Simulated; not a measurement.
`[CH3][SnH]([AlH2])[SiH3]` + `O[SiH](O)O` → `O[SiH](O)[O][AlH2]` + `[CH3][SnH2][SiH3]`  (cleavage of the Al–Sn bond)

Program: an electronic-structure code. Geometries: PBE0-D4/def2-TZVP. ΔE: electronic, gas phase. CCSD(T)/CBS adds triple-zeta CCSD(T) − MP2 to the extrapolated MP2 energy (def2 sets, frozen cores). Functionals use def2-TZVPP. def2 core potentials past Kr. For Sn outer-core shells are correlated without core-valence functions, which leaves a few kJ/mol of doubt a bond. One conformer a species, not always the lowest.

`[CH3][SnH]([AlH2])[SiH3]`:

Z-matrix (Å, degrees):
```
C
Sn 1 2.157
H 1 1.090 2 109.7
H 1 1.090 2 109.8 3 120.0
H 1 1.090 2 110.0 3 -120.0
Al 2 2.656 1 113.8 3 -178.1
Si 2 2.573 1 107.5 3 -54.9
H 2 1.719 1 107.1 3 58.6
H 6 1.590 2 120.6 1 19.8
H 6 1.589 2 120.7 1 -162.1
H 7 1.489 2 111.3 1 54.7
H 7 1.490 2 110.2 1 -65.0
H 7 1.488 2 111.1 1 175.5
```

`O[SiH](O)O`:

Z-matrix (Å, degrees):
```
Si
O 1 1.641
O 1 1.633 2 105.0
O 1 1.630 2 114.4 3 -119.5
H 1 1.476 2 110.6 3 122.9
H 2 0.958 1 117.9 3 -173.6
H 3 0.958 1 116.6 2 25.4
H 4 0.959 1 117.6 2 72.3
```

`O[SiH](O)[O][AlH2]`:

```xyz
10

O    -0.078   -2.185   -0.108
Si   -0.722   -0.688   -0.292
O    -1.796   -0.501    0.922
O     0.455    0.421   -0.275
Al    1.261    1.882   -0.023
H     0.773   -2.350   -0.513
H    -1.464   -0.546   -1.560
H    -1.684   -1.066    1.688
H     2.802    1.911   -0.366
H     0.454    3.122    0.528
```

`[CH3][SnH2][SiH3]`:

Cartesian coordinates in Å:
```
C 1.384 1.355 -0.156
Sn 0.396 -0.466 -0.714
Si -1.656 -0.882 0.765
H 2.254 1.513 -0.793
H 0.702 2.197 -0.270
H 1.708 1.299 0.883
H -0.072 -0.366 -2.358
H 1.501 -1.767 -0.568
H -2.621 0.244 0.636
H -2.348 -2.142 0.382
H -1.249 -0.984 2.193
```

| level | ΔE (eV) |
| --- | --- |
| r2SCAN-D4 | -1.22 |
| ωB97M-V | -1.27 |

Task: What does CCSD(T)/CBS give? (Estimate.)

Result: the program gave: -1.21 eV. The listed levels differ from it by -0.01, -0.06 eV.

Largest T1 diagnostic among the species: 0.012.

In def2-TZVPP, CCSD(T) changes the Hartree–Fock value by +0.18 eV (the triples alone add +0.03 eV) and MP2 changes it by +0.17 eV. From PBE to PBE0 (25 % exact exchange), in def2-TZVPP and without D4, ΔE moves by −0.05 eV.

CCSD(T)/CBS has its own doubt, a few kJ/mol and more with outer-core shells, so smaller differences from it don't rank the levels.

Wall times of runs on species here (8 to 13 atoms): PBE0-D4/def2-TZVPP single point (4 runs), 2.7 to 3.3 s each; r2SCAN-D4/def2-TZVPP single point (4 runs), 3.4 to 4.4 s each; B97M-V/def2-TZVPP single point (3 runs), 5.5 to 15 s each; PBE0-D4/def2-TZVP relaxation (4 runs), 16 to 50 s each; PBE0-D4/def2-TZVP vibrational analysis (3 runs), 90 s to 3.9 min each; CCSD(T)/def2-TZVPP single point (4 runs), 58 s to 2.8 min each. They ran on 2 to 4 threads of Arm Neoverse V1 or Intel Xeon Platinum 8488C (where recorded). Some hosts were shared, and the program was a development build.
